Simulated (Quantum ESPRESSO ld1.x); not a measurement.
The numbers below are computed, except where a source is named.
Am III, 93 electrons, occupied as [Rn] 5f7 (the NIST ground configuration).

Level of theory: Dirac Kohn-Sham, revPBE, spin-unpolarised, spherical densities, point nucleus; open shells are shared between the two j in proportion to 2j + 1 (ld1.x of Quantum ESPRESSO 7.5).

Energy parts (eV):
part                    energy
total                  -830514
kinetic                1038949
electron-nucleus      -2162702
Hartree                 307085
exchange-correlation    -13847

Orbitals (lengths in bohr, moments of r in powers of bohr; r(max) is where P^2 peaks):
orbital  occ.  eigenvalue (eV)       <r^4>      <r>      <r^2>  r(max)
1s1/2       2          -125353   1.641e-07  0.01299  0.0002381  0.0076
2s1/2       2         -23707.8  0.00002192  0.05371   0.003492   0.046
2p1/2       2         -22874.1  0.00001244  0.04332   0.002391   0.033
2p3/2       4         -18375.3  0.00002484  0.05398   0.003553   0.042
3s1/2       2         -6054.59   0.0007789   0.1401    0.02262   0.131
3p1/2       2         -5677.62   0.0006577   0.1314    0.02027   0.121
3p3/2       4         -4632.09    0.001088   0.1505    0.02636   0.140
3d3/2       4         -4046.86   0.0006825   0.1295    0.01969   0.107
3d5/2       6         -3838.86   0.0007865   0.1351    0.02130   0.112
4s1/2       2         -1580.41     0.01555   0.3036     0.1042   0.289
4p1/2       2         -1409.31     0.01573   0.3015     0.1036   0.286
4p3/2       4         -1132.32     0.02472   0.3387     0.1303   0.321
4d3/2       4         -863.485     0.02545   0.3341     0.1286   0.308
4d5/2       6         -813.144     0.02877   0.3451     0.1370   0.318
4f5/2       6         -459.317     0.02900   0.3313     0.1282   0.269
4f7/2       8         -445.837     0.03076   0.3367     0.1322   0.273
5s1/2       2         -364.742      0.2698   0.6266     0.4390   0.598
5p1/2       2         -296.846      0.3200   0.6496     0.4740   0.613
5p3/2       4         -228.832      0.5089   0.7293     0.5971   0.685
5d3/2       4         -130.058      0.8366   0.8094     0.7444   0.737
5d5/2       6         -119.947      0.9616   0.8375     0.7970   0.760
6s1/2       2         -64.1101       6.690    1.389      2.155    1.27
6p1/2       2         -44.5091       10.97    1.553      2.713    1.39
6p3/2       4         -33.8471       20.12    1.802      3.657    1.59
5f5/2       3         -16.4964       10.26    1.305      2.117   0.951
5f7/2       4         -15.3249       12.23    1.351      2.284   0.967

The highest occupied level is 5f7/2 at -15.325 eV. For comparison, the ionisation energy in NIST's Atomic Spectra Database is 21.7 eV (semi-empirical). In exact Kohn-Sham theory the highest level is minus the ionisation energy, but local and semilocal functionals leave it too shallow, through self-interaction and a potential that decays too fast; potentials with the right tail come closer. The density falls to 0.001 e/bohr^3 at r = 3.72 bohr. Summed over all electrons, <r^2> = 56.35 bohr^2, which gives a Langevin (diamagnetic) susceptibility term of -44.6 x 10^-6 cm^3/mol.

Beside tabulated values, note that spin-unpolarised runs miss the spin-polarisation part of the exchange energy of open shells.

Run time: the run behind this took 1.9 s of wall time on one thread (processor not recorded).
